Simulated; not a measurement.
Energy profile

The step: CH₅B ([BH2][CH3]) + CH₅N ([CH3][NH2]) → CH₆BN ([BH2][NH][CH3]) + CH₄; bonds formed: C2–H5; dative contacts that become bonds: B1–N6; bonds broken: B1–C2, H5–N6 (atoms numbered as in the saddle structure below).

```xyz
14
angstrom
B -0.8719 -0.4377 -0.1215
C 0.0691 -1.3450 1.1750
H -0.6518 -1.0560 -1.1281
H -1.9984 -0.4140 0.2937
H 0.1437 -0.0559 0.7756
N -0.1757 0.9621 -0.0720
C 0.7451 1.3279 -1.1240
H -0.0524 -1.0965 2.2334
H 1.1043 -1.6316 0.9739
H -0.5587 -2.2143 0.9784
H -0.7661 1.7184 0.2348
H 1.2944 2.2385 -0.8697
H 0.2430 1.4778 -2.0886
H 1.4753 0.5264 -1.2610
```

Electronic energies by CCSD(T) at an estimated basis limit (MP2 extrapolated from triple and quadruple zeta, plus CCSD(T) − MP2 in triple zeta), on PBE0-D4/def2-TZVP structures; C₂H₁₀BN, singlet; no counterpoise correction. Computed with an electronic-structure code (basis: def2-TZVPP and def2-QZVPP); correlated methods freeze the cores. Extrapolation: Hartree–Fock as exp(−7.88 √X), correlation as X^−2.97.

Task: Give the profile in eV, counted from the separated reactants. (An estimate is asked for; the value comes from the calculation.)

Result: Computed:
```
                                                                                                                                              point      eV
separated: CH₅B (linked as [BH2][CH3]; B1, C2, H3, H4, H8, H9, H10; singlet) + CH₅N (linked as [CH3][NH2]; H5, N6, C7, H11, H12, H13, H14; singlet)   0.000
                                                                                                                                    start structure  -1.337
                                                                                                                                             saddle   0.650
                                                                                                                                      end structure  -1.703
                  separated: CH₆BN (linked as [BH2][NH][CH3]; B1, H3, H4, N6, C7, H11, H12, H13, H14; singlet) + CH₄ (C2, H5, H8, H9, H10; singlet)  -1.659
```

T1 diagnostic: at most 0.013.

The step is the kind of exchange with an N–H group that builds nitride films in atomic layer and chemical vapour deposition.

For scale, one of the runs: CCSD(T)/def2-TZVPP, 264 basis functions, launched by `dft run in.yaml --threads 4 --pin off --events-out ev --progress --plain --max-ram 9574MiB`. The run took 2.9 min on 4 CPU threads of an Intel Xeon (shared host), with 6.8 GiB of host memory at its peak.
